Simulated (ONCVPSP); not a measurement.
## Pseudopotentials across the periodic table

Generated with ld1.x 7.5 (TM, RRKJ, ultrasoft, PAW), atompaw 4.2 or ONCVPSP 4.0.1. The cutoff is in Ry: for ld1.x and atompaw files where the sum of valence levels is converged to 10 mRy in a Bessel basis, for ONCV files where the hardest occupied wave has 1 mHa per electron of residual kinetic energy. The error is the largest all-electron minus pseudo excitation energy over each file’s own test configurations (ionisations up to +4, promotions, holes and added fractions of an electron), all of which were solved. The labels leave out finer settings (local radius, basis sizes, second energies), which also bear on the numbers. Spin-polarised tests are not counted. The rows are a selection from randomly drawn settings: files with unsolved tests, undetermined cutoffs or missed reference levels are left out.

A true bound ghost makes a file unfit for plane-wave use even where its test errors are small: the radial tests pick states by their node count and pass the ghost by.

```tsv
element	potential	cutoff (Ry)	largest error (meV)	bound ghosts
F	ONCV, PBE, non-relativistic, rc 0.65/1.20 (sp), local smoothed, core correction yes, reference 2s2 2p4.5, qcut 13/10.8, projectors 3/2	120	+327	s
Ni	ONCV, PBE, fully relativistic, rc 1.40/1.05/1.10 (spd), local smoothed, core correction yes, reference 3s2 3p6 3d8 4s1 4p1, qcut 9.2/12.4/14.2, projectors 2/2/2	158	+1.8	none
Zn	ONCV, PBEsol, scalar-relativistic, rc 1.95/0.80/1.10 (spd), local smoothed, core correction yes, reference 3p6 3d10 4s2, qcut 3.6/17.4/15.2, projectors 2/2/1	185	+53	s
Am	ONCV, LDA (Perdew-Zunger), scalar-relativistic, rc 2.45/2.65/2.00/1.35 (spdf), local smoothed, core correction no, reference 5f7 6s2 6p6 7s1, qcut 5.1/6.5/4.9/11.2, projectors 2/2/1/3	105	-149	s, p, d
Es	ONCV, LDA (Perdew-Zunger), scalar-relativistic, rc 1.80/1.95/1.45/1.20 (spdf), local smoothed, core correction no, reference 5f11 6s2 6p6 7s2, qcut 5/6.5/5.6/14.3, projectors 2/1/3/2	153	-50	s, p, d
```

Question: Fill in the row for Rh: ONCV, PBE, scalar-relativistic, rc 1.50/1.75/2.00 (spd), local smoothed, core correction yes, reference 4s2 4p6 4d7, qcut 8.8/6.9/6.5, projectors 1/2/2.

Answer: cutoff 54 Ry, largest error -324 meV, bound ghosts: none.

Question: Fill in the row for Md: ONCV, PBE, scalar-relativistic, rc 2.05/1.60/2.10/1.50 (spdf), local smoothed, core correction yes, reference 5f13 6s2 6p6 7s2, qcut 7.6/5.8/4.9/13.4, projectors 2/2/2/2.

Answer: cutoff 126 Ry, largest error +58 meV, bound ghosts: none.

Question: Fill in the row for Mn: ONCV, PBEsol, non-relativistic, rc 1.90/1.95/1.60 (spd), local smoothed, core correction yes, reference 3d5 4s2, qcut 3.5/4.6/10.3, projectors 2/2/2.

Answer: cutoff 77 Ry, largest error -199 meV, bound ghosts: none.

Cost: 8 timed runs behind this took 2.8 to 9.6 s of wall time each (median 5.2 s), on one thread (processor not recorded).
